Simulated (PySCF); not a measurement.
This PySCF input asks for the NMR shieldings of `C[NH][Ge@@H]([NH2])[CH2][SiH3]`, C₂H₁₂GeN₂Si; the geometry comes from GFN2-xTB.

```python
import basis_set_exchange as bse
import numpy as np
from pyscf import gto, dft
from pyscf.prop import nmr

atoms = """
C    -1.753174    1.853381   -0.279451
N    -1.558494    0.430391   -0.480764
Ge   -0.609519   -0.583352    0.695163
N    -0.660704   -2.227799   -0.084841
C     1.292317   -0.110292    1.028568
Si    2.351705   -0.100331   -0.540597
H    -2.618627    2.195282   -0.851970
H    -0.885932    2.458804   -0.569447
H    -1.951300    2.025973    0.777904
H    -1.355191    0.230877   -1.451086
H    -1.413728   -0.452615    1.994721
H    -0.205236   -2.976300    0.416525
H    -1.581243   -2.544196   -0.354886
H     1.699698   -0.818518    1.747802
H     1.324192    0.869460    1.504715
H     1.873211    0.946233   -1.451561
H     3.733423    0.209381   -0.151373
H     2.309843   -1.400063   -1.210358
"""
names = dict.fromkeys(["C", "N", "Ge", "Si", "H"], "pcSseg-1")
basis = {el: gto.basis.parse(bse.get_basis(n, elements=[el], fmt="nwchem")) for el, n in names.items()}
mol = gto.M(atom=atoms, basis=basis, charge=0, verbose=0)
mf = dft.RKS(mol, xc="PBE0")
mf.grids.level = 2
mf.grids.alignment = dft.numint.BLKSIZE   # the property module wants whole blocks of grid points
mf.conv_tol = 1e-9
mf.kernel()

calc = nmr.RKS(mf)   # GIAO
C = mf.mo_coeff
Co = C[:, mf.mo_occ > 0]
resp = mf.gen_response(singlet=True, hermi=2)
def vind(x):   # induced exchange potential for any number of trial vectors
    d = np.einsum("pi,xij,qj->xpq", C, 2 * x.reshape(-1, C.shape[1], Co.shape[1]), Co, optimize=True)
    return np.einsum("xpq,pi,qj->xij", resp(d - d.transpose(0, 2, 1)), C, Co, optimize=True).ravel()
mo1, _ = nmr.rhf.solve_mo1(calc, with_cphf=vind)
sigma = calc.kernel(mo1)
for i, s in enumerate(sigma):   # ppm
    w = np.linalg.eigvalsh((s + s.T) / 2)
    print("%2d %-2s iso %8.1f  s11 %8.1f  s22 %8.1f  s33 %8.1f" % (i, mol.atom_pure_symbol(i), w.mean(), *w))
```

Problem. What does it print?

Solution. 
```
 0 C  iso    154.4  s11    129.2  s22    147.4  s33    186.7
 1 N  iso    246.1  s11    204.3  s22    253.3  s33    280.6
 2 Ge iso   1296.5  s11   1217.4  s22   1315.1  s33   1356.8
 3 N  iso    258.6  s11    215.3  s22    266.7  s33    293.9
 4 C  iso    191.5  s11    186.3  s22    187.1  s33    201.1
 5 Si iso    427.4  s11    404.7  s22    411.4  s33    466.1
 6 H  iso     28.7  s11     23.1  s22     26.1  s33     37.0
 7 H  iso     28.8  s11     22.7  s22     27.7  s33     36.0
 8 H  iso     29.2  s11     24.9  s22     26.9  s33     35.7
 9 H  iso     31.9  s11     22.8  s22     31.0  s33     42.0
10 H  iso     26.1  s11     19.8  s22     20.4  s33     38.1
11 H  iso     32.1  s11     23.7  s22     28.0  s33     44.7
12 H  iso     31.7  s11     23.1  s22     27.6  s33     44.4
13 H  iso     31.8  s11     26.5  s22     29.1  s33     39.7
14 H  iso     31.6  s11     26.6  s22     29.1  s33     39.1
15 H  iso     27.8  s11     23.6  s22     27.0  s33     32.6
16 H  iso     27.7  s11     23.9  s22     25.1  s33     34.0
17 H  iso     27.6  s11     23.3  s22     27.0  s33     32.5
```

These numbers come from an equivalent density-fitted implementation of the same equations, which agrees with the script to about 0.01 ppm for H and up to a few tenths of a ppm for heavy atoms, so last digits may differ.

Relativistic effects, spin–orbit coupling among them, are left out; they matter for Ge and for the light atoms bonded to it.

Size and cost of the density-fitted run: 193 basis functions, 60 s wall time on 1 thread of an Arm Neoverse N1, shared host; peak memory 0.79 GiB.
